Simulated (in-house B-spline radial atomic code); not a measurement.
The outermost shell (largest non-relativistic mean radius) with and without relativity; Dirac values are averaged over j. Computed with a radial B-spline atomic code at the basis-set limit: non-relativistic Hartree-Fock and Dirac-Hartree-Fock, averages of the configuration (point nuclei without relativity, finite nuclei with it).

```tsv
ion	configuration	outermost shell	radius non-relativistic (bohr)	radius Dirac (bohr)	radius change (%)	level non-relativistic (eV)	level Dirac (eV)	spin-orbit splitting (eV)
Mn+	[Ar] 3d5 4s1	4s	2.9746	2.9465	-0.94776	-14.332	-14.482	-
Sn+	[Kr] 4d10 5s2 5p1	?	?	?	?	?	?	?
Hf+	[Xe] 4f14 5d1 6s2	6s	3.5096	3.263	-7.027	-12.526	-13.573	-
Ra+	[Rn] 7s1	?	?	?	?	?	?	?
Pa+	[Rn] 5f2 7s2	7s	4.3992	3.9416	-10.401	-9.950	-11.175	-
Am+	[Rn] 5f7 7s1	7s	4.5827	3.9513	-13.779	-9.318	-10.883	-
```

Q: Fill in the row of Sn+.

A: outermost shell: 5p; radius non-relativistic (bohr): 2.9727; radius Dirac (bohr): 2.9437; radius change (%): -0.97456; level non-relativistic (eV): -13.810; level Dirac (eV): -13.832; spin-orbit splitting (eV): 0.5219.

Q: Fill in the row of Ra+.

A: outermost shell: 7s; radius non-relativistic (bohr): 4.9891; radius Dirac (bohr): 4.5165; radius change (%): -9.4733; level non-relativistic (eV): -8.565; level Dirac (eV): -9.4937.

Q: Which member changes most?

A: Americium (Am+): its 7s shell contracts by 13.8 %.

Run times: 12 timed runs behind this took 0.07 to 2.2 s of wall time each (median 0.81 s), on one thread (processor not recorded).
